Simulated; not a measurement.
Polarisabilities and homonuclear dispersion coefficients (atomic units). Method: non-relativistic Kohn-Sham, LDA (Slater exchange, Perdew-Wang correlation), spin-polarised, spherical densities, point nucleus; open shells are filled with parallel spins first (spin-orbit coupling, left out, can overturn this in heavy ions); computed with a radial shooting solver on a logarithmic mesh with Libxc functionals. Response by self-consistent Sternheimer equations with the Hartree and adiabatic LDA kernel. For heavy and open-shell atoms this level of theory can miss by tens of per cent. "Uncoupled" leaves out the induced potential. Quadrupole and octupole values are given only where no p, d or f shell is open. The Sternheimer factor gamma scales a distant field gradient at the nucleus by 1 - gamma.

Lu: configuration [Xe] 4f14 5d1 6s2; alpha1 (bohr^3) 138.1; alpha1, uncoupled 283.0; C6 1983; recommended alpha1 137 +/- 7
Sm: configuration [Xe] 4f6 6s2; alpha1 (bohr^3) 212.9; alpha1, uncoupled 412.0; C6 3623; recommended alpha1 192 +/- 20
Db: configuration [Rn] 5f14 6d3 7s2; alpha1 (bohr^3) 128.4; alpha1, uncoupled 266.7; C6 1919; recommended alpha1 42 +/- 4
Ag: configuration [Kr] 4d10 5s1; alpha1 (bohr^3) 53.70; alpha1, uncoupled 82.60; alpha2 (bohr^5) 514.2; alpha3 (bohr^7) 10410; C6 423.2; C8 22400; Sternheimer gamma -28.7; recommended alpha1 55 +/- 8
U3+: configuration [Rn] 5f3; alpha1 (bohr^3) 9.854; alpha1, uncoupled 19.09
Cd+: configuration [Kr] 4d10 5s1; alpha1 (bohr^3) 24.43; alpha1, uncoupled 38.09; alpha2 (bohr^5) 124.8; alpha3 (bohr^7) 1380; C6 142.5; C8 4268; Sternheimer gamma -23.0

Recommended values: Schwerdtfeger and Nagle, table of static dipole polarisabilities (2023 update), measured or computed.

Beside tabulated values, note that relativity, absent from the non-relativistic runs, is large for the heavy elements.

Run times: 6 timed runs behind this took 1.1 to 4.2 s of wall time each (median 1.6 s), on one thread (processor not recorded).
